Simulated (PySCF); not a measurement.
Species: Ga(NMe3)H3, C₃H₁₂GaN.
SMILES: `[H][Ga]([H])([H])<-[N](C)(C)C`

Method: PySCF 2.14.0, density-fitted response routines, TDDFT PBE0/def2-SVPD, vertical, gas phase, core orbitals frozen in the response. Isolated species at its PBE0-D3(BJ)/def2-SVP geometry, gas phase. The PBE0/def2-SVPD calculation is non-relativistic and has no spin–orbit coupling, an omission that weighs most on gallium.

| state | E (eV) | ν̃ (cm⁻¹) | f | main configurations (H = HOMO, L = LUMO) |
| --- | --- | --- | --- | --- |
| S1 | 6.52 | 52600 | 0.029 | H→L (85%), H→L+1 (12%) |
| S2 | 6.53 | 52680 | 0.029 | H-1→L (85%), H-1→L+1 (12%) |
| S3 | 6.98 | 56270 | 0.045 | H→L+1 (87%), H→L (12%) |
| S4 | 6.99 | 56350 | 0.045 | H-1→L+1 (87%), H-1→L (12%) |
| S5 | 7.34 | 59190 | 0.011 | H-2→L (98%) |
| S6 | 7.73 | 62360 | 0.0000 | H-1→L+2 (35%), H→L+4 (21%), H→L+3 (18%) |
| S7 | 7.86 | 63420 | 0.020 | H→L+3 (67%), H→L+4 (20%) |
| S8 | 7.87 | 63500 | 0.019 | H-1→L+4 (58%), H-1→L+3 (25%) |
| S9 | 7.96 | 64170 | 0.025 | H→L+2 (42%), H-2→L+1 (21%), H-1→L+4 (20%) |
| S10 | 8.00 | 64500 | 0.184 | H-2→L+1 (53%), H→L+2 (19%) |
| S11 | 8.00 | 64530 | 0.087 | H→L+4 (48%), H-1→L+2 (40%) |
| S12 | 8.00 | 64560 | 0.094 | H-1→L+3 (55%), H→L+2 (22%), H-1→L+4 (11%) |
| S13 | 8.24 | 66430 | 0.0019 | H→L+5 (28%), H→L+6 (20%), H-1→L+6 (16%) |

Triplets (Tamm–Dancoff): T1 6.12 eV, H→L (64%), H→L+1 (25%); T2 6.13 eV, H-1→L (64%), H-1→L+1 (25%); T3 6.70 eV, H→L+1 (70%), H→L (22%); T4 6.71 eV, H-1→L+1 (70%), H-1→L (22%).

The lowest singlet lies at 6.52 eV (190 nm, vacuum ultraviolet) and is weak; its leading configuration is HOMO→LUMO (85%). The most intense listed level is S10/S11/S12 at 8.00 eV (155 nm, f = 0.366 summed), 1.48 eV above S1. S7/S8 and S10/S11/S12 lie within about 0.01 eV of each other in each set. Löwdin shares by element: HOMO (one of a set within 0.03 eV) hydrogen 52% or more, gallium 39%; LUMO carbon 29%, gallium 20% (atoms not listed hold the other 50%). The oscillator strengths of these states sum to 0.590; summed over the whole spectrum of an exact calculation they would give the number of electrons, 68 (Thomas–Reiche–Kuhn). The listed states span 1.72 eV, and the widest gap between neighbours is 0.44 eV (S2 to S3). Orbital energies (eV): HOMO-3 -11.09, HOMO-2 -8.27, HOMO-1 -7.44, HOMO -7.43, LUMO 0.14, LUMO+1 0.72, LUMO+2 1.36. Orbitals of the list HOMO-3 to LUMO+2 that lie within 0.01 eV of each other are written together with a slash and their weights summed (≥ marks a lower bound); for degenerate orbitals outside that list single weights are arbitrary. Singlets were solved by full linear response, triplets in the Tamm–Dancoff approximation. The highest level found (8.27 eV, f 0.232 so far) is left out, since the window may have cut off a degenerate partner.

The TDDFT PBE0/def2-SVPD run behind this (17 atoms in its input) needed 2.2 min (wall time) on one thread of Intel Xeon at 2.5 GHz, with a peak memory of 0.95 GiB. The host was shared, so the time is rough.
